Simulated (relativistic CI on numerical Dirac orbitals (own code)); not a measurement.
# Line list: Electric-dipole lines, Ra LV

Calculated at this level of theory: Dirac-Coulomb-Breit CI, orbitals from a KLI potential per configuration, QED by a radiative potential, unscaled Slater integrals (own radial code, finite nucleus).

Configurations in the expansion (outside the closed core [Ar] 3d10): 4s2.4p4, 4s.4p5, 4s2.4p3.4d, 4p6, 4s2.4p3.4f, 4s.4p4.4d, 4s.4p4.4f, 4s2.4p2.4d.4f, 4p5.4d, 4s.4p3.4d2, 4p5.4f, 4p4.4d2, 4p3.4d3, 4p3.4d2.4f. Double excitations out of closed p, d and f shells are left out; levels of such configurations are missing from the list, as are those of other unlisted configurations, and high levels can miss mixing partners.

```csv
λ vac (Å),Lower,Upper,A (s⁻¹),E lower (10³ cm⁻¹),E upper (10³ cm⁻¹)
26.010,4s.4p5 3P°_2 [13],4s.4p4.4d 3P_2 [158],2.90e+12,3045.0,6889.6
26.054,4s.4p5 3P°_2 [13],4s.4p4.4d 3D_3 [157],3.51e+12,3045.0,6883.2
26.504,4s2.4p4 3P_2 [1],4s2.4p3.4d 3S°_1 [23],7.24e+12,0.0,3773.0
26.624,4s2.4p4 3P_2 [1],4s2.4p3.4d 3P°_2 [22],6.26e+12,0.0,3756.0
26.643,4s2.4p4 3P_1 [7],4s2.4p3.4d 3D°_2 [75],2.01e+12,1917.7,5671.0
26.660,4s2.4p4 1S_0 [2],4s2.4p3.4d 3D°_1 [24],6.14e+12,104.9,3855.8
26.740,4s2.4p4 3P_2 [1],4s2.4p3.4d 3D°_3 [21],5.31e+12,0.0,3739.7
26.802,4s2.4p4 3P_1 [7],4s2.4p3.4d 3P°_1 [73],3.77e+12,1917.7,5648.8
26.976,4s2.4p4 1D_2 [8],4s2.4p3.4d 3D°_2 [75],2.05e+12,1964.1,5671.0
27.044,4s2.4p4 1D_2 [8],4s2.4p3.4d 1F°_3 [74],4.15e+12,1964.1,5661.7
30.418,4s2.4p3.4d 3D°_2 [3],4s.4p4.4d 3D_2 [54],1.75e+12,1634.4,4921.9
30.419,4s2.4p3.4d 3D°_3 [11],4s.4p4.4d 1D_2 [69],2.64e+12,2211.8,5499.1
30.440,4s2.4p3.4d 3D°_2 [3],4s.4p4.4d 3G_3 [53],1.16e+12,1634.4,4919.6
30.633,4s2.4p3.4d 3P°_0 [4],4s.4p4.4d 3D_1 [55],1.87e+12,1664.5,4929.0
30.647,4s2.4p3.4d 3G°_4 [19],4s.4p4.4d 3G_3 [153],2.88e+12,3583.0,6846.0
30.658,4s2.4p3.4d 3F°_4 [9],4s.4p4.4d 3F_4 [65],2.73e+12,2054.8,5316.7
30.791,4s2.4p3.4d 3D°_1 [5],4s.4p4.4d 3D_2 [54],1.31e+12,1674.2,4921.9
30.827,4s2.4p3.4d 3F°_3 [6],4s.4p4.4d 3D_2 [54],1.32e+12,1678.1,4921.9
30.850,4s2.4p3.4d 3F°_3 [6],4s.4p4.4d 3G_3 [53],3.39e+12,1678.1,4919.6
30.953,4s2.4p3.4d 3F°_4 [9],4s.4p4.4d 3D_3 [63],2.46e+12,2054.8,5285.5
31.226,4s2.4p3.4d 3D°_2 [3],4s.4p4.4d 3D_1 [50],2.52e+12,1634.4,4836.8
31.452,4s2.4p4 3P_2 [1],4s.4p5 1P°_1 [14],1.43e+12,0.0,3179.4
31.536,4s2.4p3.4d 3D°_3 [11],4s.4p4.4d 3D_3 [67],1.97e+12,2211.8,5382.8
31.869,4s2.4p3.4d 3G°_4 [19],4s.4p4.4d 3G_4 [140],1.74e+12,3583.0,6720.9
31.874,4s2.4p4 1D_2 [8],4s.4p5 3P°_1 [59],3.37e+12,1964.1,5101.5
31.920,4s2.4p3.4d 3D°_2 [10],4s.4p4.4d 3D_3 [62],1.21e+12,2096.5,5229.3
32.207,4s2.4p3.4d 3D°_3 [11],4s.4p4.4d 3F_4 [65],1.19e+12,2211.8,5316.7
32.462,4s2.4p3.4d 3G°_5 [30],4s.4p4.4d 3G_5 [182],1.59e+12,3984.3,7064.9
32.791,4s2.4p3.4d 3F°_3 [6],4s.4p4.4d 3F_4 [49],7.69e+11,1678.1,4727.7
32.841,4s2.4p4 3P_2 [1],4s.4p5 3P°_2 [13],1.20e+12,0.0,3045.0
33.454,4s2.4p3.4d 3F°_4 [9],4s.4p4.4d 5F_5 [57],7.52e+11,2054.8,5044.0
41.354,4s.4p4.4d 3F_4 [49],4s.4p4.4f 3G°_5 [190],1.92e+12,4727.7,7145.8
41.903,4s2.4p3.4d 3G°_4 [19],4s2.4p3.4f 3H_5 [89],6.84e+11,3583.0,5969.5
42.294,4s2.4p3.4d 3F°_3 [6],4s2.4p3.4f 3G_4 [34],5.41e+11,1678.1,4042.5
42.588,4s2.4p3.4d 3D°_2 [3],4s2.4p3.4f 3G_3 [29],3.91e+11,1634.4,3982.5
42.774,4s.4p5 3P°_2 [13],4s.4p4.4d 3D_3 [67],1.23e+12,3045.0,5382.8
43.109,4s.4p5 1P°_1 [14],4s.4p4.4d 1D_2 [69],1.31e+12,3179.4,5499.1
43.370,4s2.4p4 3P_1 [7],4s2.4p3.4d 3P°_2 [44],1.16e+12,1917.7,4223.5
44.260,4s2.4p4 1D_2 [8],4s2.4p3.4d 3P°_2 [44],9.55e+11,1964.1,4223.5
44.605,4s2.4p4 1D_2 [8],4s2.4p3.4d 1F°_3 [43],1.48e+12,1964.1,4206.0
44.747,4s2.4p4 3P_1 [7],4s2.4p3.4d 3D°_2 [39],6.93e+11,1917.7,4152.5
45.213,4s2.4p4 3P_2 [1],4s2.4p3.4d 3D°_3 [11],1.13e+12,0.0,2211.8
46.611,4s2.4p4 1S_0 [2],4s2.4p3.4d 3D°_1 [12],6.29e+11,104.9,2250.3
47.647,4s2.4p3.4d 3F°_4 [9],4s2.4p3.4f 3G_5 [40],4.72e+11,2054.8,4153.6
47.699,4s2.4p4 3P_2 [1],4s2.4p3.4d 3D°_2 [10],3.45e+11,0.0,2096.5
```

Terms are leading LS components. Brackets give the number of a level in order of energy, since labels repeat. The list gives strong lines, with weight on those to low levels, without lines whose two gauges differ by over a factor of 2.5, among the lowest 200 of 2773 levels, so that lines to higher ones, which can be the strongest, are missing. Levels whose partners in the same complex of configurations lie outside the list can be far off, and so can their lines. Rates are taken at the computed energies, electric ones in the length gauge.

At this charge energies of transitions that change n are usually good to better than 1 %, and those within a shell (Δn = 0) to a few per cent.

LS names give the leading component of a level, which can be under half, so a name can repeat, a term be missing and a line seem to break the LS rules.

Run time: the run behind this took 3.9 s on one thread of Arm Neoverse N1. The host was shared with other jobs.
